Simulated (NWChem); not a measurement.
```tsv
	SMILES	formula	geometry optimised at
A	[Cl][Mg][OH]	MgHOCl	PBE0-D3(BJ)/def2-TZVP
B	F[SiH](F)F	SiHF3	PBE0/def2-SVP
C	C[O][Be][Cl]	CH3BeClO	B3LYP/6-31G* (spherical d)
D	F[Si](Cl)(Cl)O	SiHOCl2F	PBE-D3(BJ)/def2-SVP
```

Rank by dipole moment, lowest first, as NWChem gives it at TPSS/6-311G**. Flexible species stand in one conformer each, which need not be the lowest.

B (1.52 D), D (1.98 D), A (2.55 D), C (2.86 D)
